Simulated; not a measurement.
Values are calculated unless marked as measured or tabulated.
Ni4+, configuration [Ar] 3d6.

Level of theory: scalar-relativistic Kohn-Sham, SCAN, spin-polarised, spherical densities, finite nucleus; open shells are filled with parallel spins first; meta-GGA in the generalised Kohn-Sham scheme; Fermi nuclear charge, rms radius 3.7757 fm (a radial shooting solver on a logarithmic mesh with Libxc functionals).

Energy parts (eV):
| part | energy |
|---|---|
| total | -41271.076 |
| kinetic | 41850.526 |
| electron-nucleus | -97547.517 |
| Hartree | 16114.393 |
| exchange-correlation | -1688.478 |

Orbitals (lengths in bohr, moments of r in powers of bohr; <r^-3> diverges for s and p1/2; r(90%) holds 90 % of the orbital's charge):
orbital  occ.  eigenvalue (eV)  <r^-3>  r(90%)
1s up       1        -8302.634       -  0.0966
1s down     1        -8302.628       -  0.0966
2s up       1        -1058.678       -   0.379
2s down     1        -1054.949       -   0.378
2p up       3        -917.7580   623.4   0.353
2p down     3        -914.9867   626.4   0.351
3s up       1        -179.8668       -    1.08
3s down     1        -173.0121       -    1.09
3p up       3        -138.0358   83.83    1.15
3p down     3        -131.2202   81.49    1.17
3d up       5         -71.2274   8.684    1.37
3d down     1         -64.3950   8.311    1.42

The highest occupied level is 3d down at -64.395 eV. The electron density at the nucleus is 1.976e+04 e/bohr^3 (large components only).

Run on one thread of a shared host, so times are rough (Intel(R) Xeon(R) Platinum 8375C CPU @ 2.90GHz): 0.16 s of CPU time, 0.16 s wall, 14 iterations on 2189 mesh points.

Empty levels of this run are not shown, since the potential may be unsettled where no density lies.
